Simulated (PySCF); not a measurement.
cis-W(N2)2(CO)4, C4N4O4W (singlet state).
Bonds: W1–N2, W1–C4, W1–N6, W1–C8, W1–C10, W1–C12, N2–N3, C4–O5, N6–N7, C8–O9, C10–O11, C12–O13.

Level of theory: PySCF, PBE0-D3(BJ)/def2-SVP geometry optimisation, gas phase, def2 core potentials past Kr.

(1) What internal coordinates does the optimisation give?

Answers

(1) 
```json
{"bond": "W1–N2, W1–N6", "length (pm)": "214.2"}
{"bond": "W1–C4, W1–C8", "length (pm)": "201.6"}
{"bond": "W1–C10, W1–C12", "length (pm)": "206.8"}
{"bond": "N2–N3, N6–N7", "length (pm)": "110.8"}
{"bond": "C4–O5, C8–O9", "length (pm)": "114.7"}
{"bond": "C10–O11, C12–O13", "length (pm)": "114.3"}
```

Bonds in one row agree within 1 pm and their mean is given. A selection of angles:
```json
{"angle": "N2–W1–C4", "degrees": "179.2"}
{"angle": "N2–W1–N6", "degrees": "87.8"}
{"angle": "N2–W1–C8", "degrees": "91.4"}
{"angle": "N2–W1–C10", "degrees": "90.8"}
{"angle": "C4–W1–C8", "degrees": "89.3"}
{"angle": "C4–W1–C10", "degrees": "89.1"}
{"angle": "C10–W1–C12", "degrees": "177.6"}
{"angle": "W1–N2–N3", "degrees": "179.6"}
{"angle": "W1–C4–O5", "degrees": "179.5"}
{"angle": "W1–C10–O11", "degrees": "177.9"}
```

The C–W distances run from 2.016 Å (W1–C8) to 2.068 Å (W1–C10), a spread of 0.052 Å. W1 (tungsten bonded to 4 C and 2 N) is octahedral (the three widest angles are 179.2°, 179.2° and 177.6°, the others run from 87.8° to 91.4°).

Point group: C2v (tolerance 0.08 Å). Not checked by PBE0-D3(BJ)/def2-SVP frequencies.

Run time: the PBE0-D3(BJ)/def2-SVP geometry optimisation behind this (13 atoms in its input) took 4.4 min on one thread of Arm Neoverse V1, with a peak memory of 0.94 GiB. The host was shared with other jobs, which can slow a run.
